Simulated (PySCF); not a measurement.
PySCF input for SiOF, SMILES F[Si]=O, multiplicity 2, B3LYP/def2-TZVPD. Geometry: PBE0-D3(BJ)/def2-TZVP.

```python
import numpy as np
from pyscf import gto, scf, dft, lo
from pyscf.data import radii
from pyscf.prop.polarizability import uks as pol

mol = gto.M(
    atom='''
    Si    0.37896793    0.07358063    0.00000000
    O    -0.34412300    1.41012264    0.00000000
    F    -0.28361856   -1.36790111    0.00000000
    ''',
    basis='def2-TZVPD',
    charge=0,
    spin=1,
    max_memory=1600,
    verbose=4,
)
mf = dft.UKS(mol, xc='b3lyp').density_fit(auxbasis='def2-universal-jkfit')
mf.grids.level = 3
mf.conv_tol = 1e-10
mf.max_cycle = 100
mf.kernel()
fine, coarse = mf.grids, dft.Grids(mol).set(level=1).build(with_non0tab=True)
for _ in range(3):  # follow internal instabilities
    mf.grids = coarse
    mo, _, stable, _ = mf.stability(return_status=True, nroots=4)
    mf.grids = fine
    if stable:
        break
    mf.kernel(mf.make_rdm1(mo, mf.mo_occ))
mf.analyze()

# [left out here: the lines that compute and print the populations, bond orders and multipoles]
```

It prints:

```
[...]
MO #107 energy= 6.64128799495136   | 6.6653947287487    occ= 0 | 0
MO #108 energy= 6.80808934240515   | 6.80904143958767   occ= 0 | 0
MO #109 energy= 6.80891073431819   | 6.81037895817301   occ= 0 | 0
MO #110 energy= 6.84506834385518   | 6.8502967199512    occ= 0 | 0
MO #111 energy= 6.84772404196302   | 6.85189157593711   occ= 0 | 0
MO #112 energy= 6.89694220232505   | 6.92091771170689   occ= 0 | 0
MO #113 energy= 6.91597556505332   | 6.92147641386706   occ= 0 | 0
MO #114 energy= 6.96491886817829   | 6.97479950230305   occ= 0 | 0
MO #115 energy= 7.23300053529564   | 7.23946961771819   occ= 0 | 0
MO #116 energy= 8.39427571706211   | 8.39735089116064   occ= 0 | 0
MO #117 energy= 8.40711015614002   | 8.41030495186992   occ= 0 | 0
MO #118 energy= 8.51896641521274   | 8.52682376749954   occ= 0 | 0
MO #119 energy= 8.59385077974663   | 8.60322235745556   occ= 0 | 0
MO #120 energy= 8.7622411001988    | 8.77233417780874   occ= 0 | 0
MO #121 energy= 11.3897813693805   | 11.3964802199584   occ= 0 | 0
MO #122 energy= 43.5458204036352   | 43.5533224825755   occ= 0 | 0
MO #123 energy= 57.0674632649039   | 57.070683632848    occ= 0 | 0

To work with the spin densities directly, `use mulliken_meta_spin()` only printing them here.

 ** Mulliken spin pop alpha/beta on meta-lowdin orthogonal AOs **
 ** Mulliken Spin Density (per AO)  **
spin_pop of  0 Si 1s       -0.00000
spin_pop of  0 Si 2s        0.00004
spin_pop of  0 Si 3s        0.40479
spin_pop of  0 Si 4s        0.00661
spin_pop of  0 Si 5s        0.00012
spin_pop of  0 Si 6s        0.00003
spin_pop of  0 Si 2px       0.00001
spin_pop of  0 Si 2py       0.00000
spin_pop of  0 Si 2pz      -0.00001
spin_pop of  0 Si 3px       0.21442
spin_pop of  0 Si 3py       0.00720
spin_pop of  0 Si 3pz       0.01672
spin_pop of  0 Si 4px       0.00117
spin_pop of  0 Si 4py      -0.00029
spin_pop of  0 Si 4pz       0.00035
spin_pop of  0 Si 5px       0.00013
spin_pop of  0 Si 5py       0.00022
spin_pop of  0 Si 5pz      -0.00001
spin_pop of  0 Si 6px       0.00006
spin_pop of  0 Si 6py       0.00002
spin_pop of  0 Si 6pz      -0.00000
spin_pop of  0 Si 3dxy      0.00049
spin_pop of  0 Si 3dyz     -0.00060
spin_pop of  0 Si 3dz^2     0.00144
spin_pop of  0 Si 3dxz     -0.00111
spin_pop of  0 Si 3dx2-y2    0.01063
spin_pop of  0 Si 4dxy     -0.00001
spin_pop of  0 Si 4dyz      0.00006
spin_pop of  0 Si 4dz^2     0.00010
spin_pop of  0 Si 4dxz     -0.00003
spin_pop of  0 Si 4dx2-y2    0.00019
spin_pop of  0 Si 5dxy      0.00005
spin_pop of  0 Si 5dyz     -0.00001
spin_pop of  0 Si 5dz^2     0.00017
spin_pop of  0 Si 5dxz     -0.00000
spin_pop of  0 Si 5dx2-y2    0.00061
spin_pop of  0 Si 4f-3     -0.00008
spin_pop of  0 Si 4f-2     -0.00002
spin_pop of  0 Si 4f-1     -0.00002
spin_pop of  0 Si 4f+0     -0.00003
spin_pop of  0 Si 4f+1      0.00003
spin_pop of  0 Si 4f+2     -0.00008
spin_pop of  0 Si 4f+3      0.00036
spin_pop of  1 O 1s       -0.00000
spin_pop of  1 O 2s       -0.00107
spin_pop of  1 O 3s       -0.00019
spin_pop of  1 O 4s        0.00127
spin_pop of  1 O 5s        0.00099
spin_pop of  1 O 6s        0.00023
spin_pop of  1 O 2px       0.22089
spin_pop of  1 O 2py       0.04453
spin_pop of  1 O 2pz      -0.01158
spin_pop of  1 O 3px       0.00212
spin_pop of  1 O 3py      -0.00007
spin_pop of  1 O 3pz      -0.00017
spin_pop of  1 O 4px       0.00029
spin_pop of  1 O 4py       0.00041
spin_pop of  1 O 4pz      -0.00001
spin_pop of  1 O 5px       0.00015
spin_pop of  1 O 5py      -0.00001
spin_pop of  1 O 5pz      -0.00004
spin_pop of  1 O 3dxy      0.00181
spin_pop of  1 O 3dyz     -0.00012
spin_pop of  1 O 3dz^2     0.00052
spin_pop of  1 O 3dxz     -0.00003
spin_pop of  1 O 3dx2-y2   -0.00008
spin_pop of  1 O 4dxy      0.00040
spin_pop of  1 O 4dyz     -0.00004
spin_pop of  1 O 4dz^2     0.00013
spin_pop of  1 O 4dxz     -0.00002
spin_pop of  1 O 4dx2-y2    0.00002
spin_pop of  1 O 5dxy      0.00002
spin_pop of  1 O 5dyz     -0.00000
spin_pop of  1 O 5dz^2     0.00000
spin_pop of  1 O 5dxz     -0.00000
spin_pop of  1 O 5dx2-y2    0.00000
spin_pop of  1 O 4f-3      0.00003
spin_pop of  1 O 4f-2      0.00002
spin_pop of  1 O 4f-1      0.00004
spin_pop of  1 O 4f+0      0.00001
spin_pop of  1 O 4f+1      0.00003
spin_pop of  1 O 4f+2     -0.00001
spin_pop of  1 O 4f+3      0.00010
spin_pop of  2 F 1s       -0.00000
spin_pop of  2 F 2s        0.00802
spin_pop of  2 F 3s        0.00039
spin_pop of  2 F 4s        0.00055
spin_pop of  2 F 5s        0.00136
spin_pop of  2 F 6s        0.00076
spin_pop of  2 F 2px       0.04174
spin_pop of  2 F 2py       0.02228
spin_pop of  2 F 2pz      -0.00324
spin_pop of  2 F 3px       0.00165
spin_pop of  2 F 3py       0.00007
spin_pop of  2 F 3pz       0.00004
spin_pop of  2 F 4px       0.00008
spin_pop of  2 F 4py       0.00119
spin_pop of  2 F 4pz       0.00000
spin_pop of  2 F 5px       0.00011
spin_pop of  2 F 5py       0.00006
spin_pop of  2 F 5pz      -0.00000
spin_pop of  2 F 3dxy      0.00028
spin_pop of  2 F 3dyz      0.00001
spin_pop of  2 F 3dz^2     0.00009
spin_pop of  2 F 3dxz      0.00001
spin_pop of  2 F 3dx2-y2    0.00007
spin_pop of  2 F 4dxy      0.00017
spin_pop of  2 F 4dyz     -0.00001
spin_pop of  2 F 4dz^2     0.00000
spin_pop of  2 F 4dxz     -0.00002
spin_pop of  2 F 4dx2-y2   -0.00001
spin_pop of  2 F 5dxy      0.00001
spin_pop of  2 F 5dyz      0.00000
spin_pop of  2 F 5dz^2    -0.00003
spin_pop of  2 F 5dxz     -0.00003
spin_pop of  2 F 5dx2-y2    0.00003
spin_pop of  2 F 4f-3      0.00000
spin_pop of  2 F 4f-2      0.00000
spin_pop of  2 F 4f-1      0.00001
spin_pop of  2 F 4f+0      0.00000
spin_pop of  2 F 4f+1      0.00000
spin_pop of  2 F 4f+2     -0.00000
spin_pop of  2 F 4f+3      0.00002
 ** Mulliken Spin Density (per atom)  **
spin density of  0 Si =      0.66373
spin density of  1 O =      0.26059
spin density of  2 F =      0.07568
 ** Mulliken pop alpha/beta on meta-lowdin orthogonal AOs **
 ** Mulliken pop       alpha | beta **
pop of  0 Si 1s        0.99999 | 0.99999
pop of  0 Si 2s        0.99981 | 0.99978
pop of  0 Si 3s        0.79078 | 0.38599
pop of  0 Si 4s        0.01038 | 0.00377
pop of  0 Si 5s        0.00078 | 0.00066
pop of  0 Si 6s        0.00019 | 0.00015
pop of  0 Si 2px       0.99993 | 0.99992
pop of  0 Si 2py       0.99993 | 0.99992
pop of  0 Si 2pz       0.99990 | 0.99992
pop of  0 Si 3px       0.42800 | 0.21358
pop of  0 Si 3py       0.22582 | 0.21862
pop of  0 Si 3pz       0.22538 | 0.20866
pop of  0 Si 4px       0.00393 | 0.00277
pop of  0 Si 4py       0.00632 | 0.00661
pop of  0 Si 4pz       0.00286 | 0.00251
pop of  0 Si 5px       0.00048 | 0.00034
pop of  0 Si 5py       0.00237 | 0.00214
pop of  0 Si 5pz       0.00008 | 0.00009
pop of  0 Si 6px       0.00009 | 0.00004
pop of  0 Si 6py       0.00021 | 0.00020
pop of  0 Si 6pz       0.00001 | 0.00001
pop of  0 Si 3dxy      0.00610 | 0.00560
pop of  0 Si 3dyz      0.00947 | 0.01007
pop of  0 Si 3dz^2     0.00249 | 0.00105
pop of  0 Si 3dxz      0.00162 | 0.00273
pop of  0 Si 3dx2-y2    0.01621 | 0.00558
pop of  0 Si 4dxy      0.00117 | 0.00118
pop of  0 Si 4dyz      0.00105 | 0.00099
pop of  0 Si 4dz^2     0.00027 | 0.00018
pop of  0 Si 4dxz      0.00016 | 0.00018
pop of  0 Si 4dx2-y2    0.00119 | 0.00100
pop of  0 Si 5dxy      0.00089 | 0.00084
pop of  0 Si 5dyz      0.00028 | 0.00030
pop of  0 Si 5dz^2     0.00033 | 0.00016
pop of  0 Si 5dxz      0.00004 | 0.00004
pop of  0 Si 5dx2-y2    0.00109 | 0.00048
pop of  0 Si 4f-3      0.00085 | 0.00093
pop of  0 Si 4f-2      0.00014 | 0.00016
pop of  0 Si 4f-1      0.00020 | 0.00021
pop of  0 Si 4f+0      0.00029 | 0.00032
pop of  0 Si 4f+1      0.00011 | 0.00008
pop of  0 Si 4f+2      0.00022 | 0.00030
pop of  0 Si 4f+3      0.00084 | 0.00048
pop of  1 O 1s        0.99997 | 0.99997
pop of  1 O 2s        0.88142 | 0.88249
pop of  1 O 3s        0.00202 | 0.00222
pop of  1 O 4s        0.00192 | 0.00064
pop of  1 O 5s        0.00119 | 0.00020
pop of  1 O 6s        0.00029 | 0.00006
pop of  1 O 2px       0.90837 | 0.68748
pop of  1 O 2py       0.86167 | 0.81714
pop of  1 O 2pz       0.80604 | 0.81762
pop of  1 O 3px       0.00261 | 0.00049
pop of  1 O 3py       0.00070 | 0.00077
pop of  1 O 3pz       0.00074 | 0.00090
pop of  1 O 4px       0.00068 | 0.00039
pop of  1 O 4py       0.00098 | 0.00056
pop of  1 O 4pz       0.00043 | 0.00044
pop of  1 O 5px       0.00059 | 0.00044
pop of  1 O 5py       0.00034 | 0.00035
pop of  1 O 5pz       0.00048 | 0.00053
pop of  1 O 3dxy      0.00410 | 0.00228
pop of  1 O 3dyz      0.00195 | 0.00208
pop of  1 O 3dz^2     0.00140 | 0.00089
pop of  1 O 3dxz      0.00057 | 0.00060
pop of  1 O 3dx2-y2    0.00286 | 0.00294
pop of  1 O 4dxy      0.00079 | 0.00038
pop of  1 O 4dyz      0.00024 | 0.00028
pop of  1 O 4dz^2     0.00030 | 0.00016
pop of  1 O 4dxz      0.00013 | 0.00015
pop of  1 O 4dx2-y2    0.00048 | 0.00046
pop of  1 O 5dxy      0.00010 | 0.00008
pop of  1 O 5dyz      0.00007 | 0.00007
pop of  1 O 5dz^2     0.00008 | 0.00008
pop of  1 O 5dxz      0.00005 | 0.00005
pop of  1 O 5dx2-y2    0.00014 | 0.00014
pop of  1 O 4f-3      0.00015 | 0.00012
pop of  1 O 4f-2      0.00007 | 0.00006
pop of  1 O 4f-1      0.00009 | 0.00005
pop of  1 O 4f+0      0.00005 | 0.00004
pop of  1 O 4f+1      0.00004 | 0.00001
pop of  1 O 4f+2      0.00002 | 0.00003
pop of  1 O 4f+3      0.00022 | 0.00012
pop of  2 F 1s        0.99998 | 0.99998
pop of  2 F 2s        0.92683 | 0.91881
pop of  2 F 3s        0.00180 | 0.00141
pop of  2 F 4s        0.00101 | 0.00046
pop of  2 F 5s        0.00168 | 0.00032
pop of  2 F 6s        0.00091 | 0.00014
pop of  2 F 2px       0.96332 | 0.92157
pop of  2 F 2py       0.91793 | 0.89565
pop of  2 F 2pz       0.94328 | 0.94653
pop of  2 F 3px       0.00196 | 0.00031
pop of  2 F 3py       0.00041 | 0.00034
pop of  2 F 3pz       0.00128 | 0.00124
pop of  2 F 4px       0.00065 | 0.00057
pop of  2 F 4py       0.00189 | 0.00070
pop of  2 F 4pz       0.00042 | 0.00042
pop of  2 F 5px       0.00056 | 0.00044
pop of  2 F 5py       0.00038 | 0.00032
pop of  2 F 5pz       0.00054 | 0.00054
pop of  2 F 3dxy      0.00199 | 0.00172
pop of  2 F 3dyz      0.00111 | 0.00110
pop of  2 F 3dz^2     0.00076 | 0.00067
pop of  2 F 3dxz      0.00031 | 0.00030
pop of  2 F 3dx2-y2    0.00168 | 0.00161
pop of  2 F 4dxy      0.00069 | 0.00052
pop of  2 F 4dyz      0.00034 | 0.00034
pop of  2 F 4dz^2     0.00027 | 0.00027
pop of  2 F 4dxz      0.00019 | 0.00021
pop of  2 F 4dx2-y2    0.00049 | 0.00050
pop of  2 F 5dxy      0.00007 | 0.00006
pop of  2 F 5dyz      0.00001 | 0.00001
pop of  2 F 5dz^2     0.00017 | 0.00019
pop of  2 F 5dxz      0.00012 | 0.00015
pop of  2 F 5dx2-y2    0.00015 | 0.00012
pop of  2 F 4f-3      0.00004 | 0.00004
pop of  2 F 4f-2      0.00002 | 0.00001
pop of  2 F 4f-1      0.00003 | 0.00003
pop of  2 F 4f+0      0.00001 | 0.00001
pop of  2 F 4f+1      0.00001 | 0.00001
pop of  2 F 4f+2      0.00001 | 0.00001
pop of  2 F 4f+3      0.00008 | 0.00006
In total            16.00000 | 15.00000
 [note: PySCF takes these on meta-Lowdin orbitals]
 ** Mulliken atomic charges   ( Nelec_alpha | Nelec_beta ) **
charge of  0Si =      1.17924  (     6.74225      6.07851 )
charge of  1O =     -0.70815  (     4.48437      4.22378 )
charge of  2F =     -0.47109  (     4.77339      4.69771 )
Dipole moment(X, Y, Z, Debye):  1.81706, -1.95530,  0.00000
Mulliken charges [ 0.5546 -0.3622 -0.1924] spin [0.6623 0.2908 0.0469]
lowdin charges [ 0.6058 -0.3934 -0.2124] spin [0.5494 0.2997 0.1509]
meta_lowdin charges [ 1.1792 -0.7081 -0.4711] spin [0.6637 0.2606 0.0757]
bond order Si1-O2: Mayer 2.127, Wiberg (Lowdin) 2.851
bond order Si1-F3: Mayer 1.033, Wiberg (Lowdin) 2.052
bond order O2-F3: Mayer 0.011, Wiberg (Lowdin) 0.357
dipole / D [ 1.8171 -1.9553  0.    ] traceless quadrupole (Buckingham) / D A [[ 2.6469  0.8669  0.    ]
 [ 0.8669 -7.5422 -0.    ]
 [ 0.     -0.      4.8953]]
ESP charges [ 0.6203 -0.4624 -0.1579]
Isotropic polarizability 31.5848810421
Polarizability anisotropy 5.59481930988
 [note: PySCF takes this from the diagonal elements only; in this frame the xy element is -4.62 bohr^3, so the true, rotation-invariant anisotropy is considerably larger]
```

The run converged.

Cost: roughly 30 core-seconds.
